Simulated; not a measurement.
Reactions of C3H8OSi, SMILES `OCC1C[SiH2]1`.

Gas-phase electronic energies from the program, PBE0-D4/def2-TZVP geometries. CBS: MP2 limit from def2 TZ/QZ plus the TZ coupled-cluster correction, frozen cores. This one scheme is used for every species. Functionals use def2-TZVPP. For As outer-core shells are correlated without core-valence functions, which leaves a few kJ/mol of doubt a bond. Scalar relativity is left out up to krypton. Each species was taken in one conformer, which may not be the lowest.

```json
{"reaction": "`OCC1C[SiH2]1` + `B[AsH2]` → `B[AsH]CO` + `C1C[SiH2]1`", "PBE-D4 (kcal/mol)": "2.8", "CCSD(T)/CBS(def2) (kcal/mol)": "3.3"}
{"reaction": "`OCC1C[SiH2]1` → `OC1([SiH3])CC1`", "PBE-D4 (kcal/mol)": "-0.4", "CCSD(T)/CBS(def2) (kcal/mol)": "-0.6"}
{"reaction": "`OCC1C[SiH2]1` → `C1CO[SiH2]C1`", "PBE-D4 (kcal/mol)": "-49.2", "CCSD(T)/CBS(def2) (kcal/mol)": "-54.1"}
{"reaction": "`OCC1C[SiH2]1` → `CC1(O)C[SiH2]1`", "PBE-D4 (kcal/mol)": "-0.2", "CCSD(T)/CBS(def2) (kcal/mol)": "1.0"}
{"reaction": "`OCC1C[SiH2]1` + H₂ → `CC1C[SiH2]1` + H₂O", "PBE-D4 (kcal/mol)": "-22.0", "CCSD(T)/CBS(def2) (kcal/mol)": "-24.0"}
{"reaction": "`OCC1C[SiH2]1` → `CC(C)O[SiH]`", "PBE-D4 (kcal/mol)": "-20.6", "CCSD(T)/CBS(def2) (kcal/mol)": "-24.0"}
```

Largest T1 diagnostic: 0.014, for `B[AsH2]`.

Wall-clock times of runs on species here (2 to 13 atoms): PBE0-D4/def2-TZVPP single point (11 runs), 0.05 to 4.5 s each; CCSD(T)/def2-TZVPP single point (11 runs), 0.1 s to 9.5 min each. They ran on 2 to 4 threads of various Arm Neoverse and Intel Xeon processors (where recorded). Some hosts were shared, and the program was a development build.
